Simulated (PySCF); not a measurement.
## Where the electron goes

Species: Ti(OiPr)2Cl2, C₆H₁₄Cl₂O₂Ti (singlet state).
Structure used (PBE0-D3(BJ)/def2-SVP), in Å, numbered top down from 1:
```xyz
25
C6H14Cl2O2Ti angstrom
Ti    -1.322   -0.236   -0.822
O     -1.097    0.892    0.474
C     -0.950    1.274    1.823
C     -0.223    0.178    2.580
C     -2.325    1.581    2.389
H     -0.338    2.195    1.824
H     -0.815   -0.750    2.559
H     -0.065    0.469    3.629
H      0.758   -0.025    2.125
H     -2.812    2.376    1.807
H     -2.958    0.682    2.343
H     -2.251    1.909    3.436
O      0.129   -1.133   -1.131
C      1.468   -1.255   -1.554
C      2.245   -0.017   -1.145
C      1.477   -1.501   -3.052
H      1.881   -2.138   -1.033
H      1.832    0.872   -1.648
H      3.304   -0.115   -1.424
H      2.185    0.139   -0.058
H      0.894   -2.400   -3.297
H      1.024   -0.645   -3.576
H      2.505   -1.638   -3.419
Cl    -1.751    0.891   -2.675
Cl    -2.906   -1.642   -0.183
```

Method: TDDFT wB97X-D/def2-SVPD, vertical, gas phase, core orbitals frozen in the response (PySCF). Note that the optimisation stopped short of convergence; the values belong to its last geometry.

Kohn–Sham orbitals with the atoms that hold most of them (Löwdin shares over 4%, at most four atoms; ? is withheld):

```
orbital  ε (eV)                                atoms
 HOMO-3  -11.17   Cl24 30%, Cl25 17%, O2 11%, O13 9%
 HOMO-2  -10.45  Cl24 29%, Cl25 28%, O13 13%, O2 12%
 HOMO-1  -10.36                                    ?
   HOMO  -10.30  Cl24 25%, O13 19%, Cl25 17%, O2 14%
   LUMO   -0.45                                    ?
 LUMO+1   -0.30      Ti1 75%, O2 6%, O13 6%, Cl25 4%
 LUMO+2   -0.01    Ti1 69%, Cl25 8%, Cl24 8%, O13 5%
```

Question: Which atoms hold the LUMO, and with what shares?

Answer: Ti1 (bonded to 2 Cl and 2 O) 75%; Cl25 (bonded to Ti) 9%; Cl24 (bonded to Ti) 8%. By element: titanium 75%, chlorine 17%.

Question: Give the leading atoms of the HOMO-1.

Answer: Cl25 (bonded to Ti) 31%; Cl24 (bonded to Ti) 24%; O2 (bonded to C and Ti) 14%; O13 (bonded to C and Ti) 10%. By element: chlorine 55%, oxygen 24%.

Question: How does S1 compare with the orbital gap of 9.85 eV?

Answer: S1 is at 4.90 eV (f = 0.0007), 4.96 eV below the gap, made of HOMO→LUMO (46%), HOMO→LUMO+1 (43%). 

Question: One configuration dominates each of S2 and S5. Which, and how do the shares of the two leading atoms of either orbital change from the occupied to the empty one?

Answer: 
- S2 (4.94 eV, f 0.0003), HOMO-1→LUMO (92%): Cl25 31% → 9%, Cl24 24% → 8%, Ti1 at most 10% → 75%; the Löwdin share of titanium is at most 10% in HOMO-1 and 75% in LUMO (ligand-to-metal charge transfer by this measure)
- S5 (5.26 eV, f 0.014), HOMO-1→LUMO+1 (71%): Cl25 31% → 4%, Cl24 24% → at most 5%, Ti1 at most 10% → 75%, O2 14% → 6%; the Löwdin share of titanium is at most 10% in HOMO-1 and 75% in LUMO+1 (ligand-to-metal charge transfer by this measure)

Time and hardware: the TDDFT wB97X-D/def2-SVPD run behind this (25 atoms in its input) needed 2.1 min on 2 threads of Intel Xeon 6975P-C, with a peak memory of 3.1 GiB. The host was shared with other jobs.
